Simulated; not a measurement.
The numbers below are computed, except where a source is named.
Cm92+, 4 electrons, occupied as [He] 2s2. Code: a radial shooting solver on a logarithmic mesh with Libxc functionals. Model: Dirac Kohn-Sham, LDA (Slater exchange, Perdew-Wang correlation), spin-unpolarised, spherical densities, finite nucleus; Fermi nuclear charge, rms radius 5.8153 fm.

Radial electron density D(r) = 4 pi r^2 rho(r):

```
   r/bohr * D(r) (the largest magnitude, 134, reaches the edge; | marks zero)
0.0006267 |     *
0.0007532 |       *
0.0009127 |         *
 0.001097 |            *
 0.001319 |               *
 0.001585 |                  *
 0.001905 |                       *
 0.002309 |                            *
 0.002775 |                                 *
 0.003336 |                                       *
 0.004009 |                                            *
 0.004819 |                                                 *
 0.005839 |                                                     *
 0.007019 |                                                      *
 0.008437 |                                                     *
  0.01014 |                                                *
  0.01229 |                                         *
  0.01477 |                                *
  0.01775 |                        *
  0.02134 |                  *
  0.02565 |              *
  0.03108 |              *
  0.03736 |                *
  0.04491 |                *
  0.05398 |              *
  0.06489 |         *
  0.07862 |     *
   0.0945 | *
   0.1136 |*
   0.1365 *
   0.1641 *
```

D(r) has 2 maxima, at r = 0.00708, 0.0421 bohr, and minima at 0.0282 bohr, inside which lie 2.15 electrons.

Cost: the calculation behind this took 0.03 s (wall time) on one thread (processor not recorded).
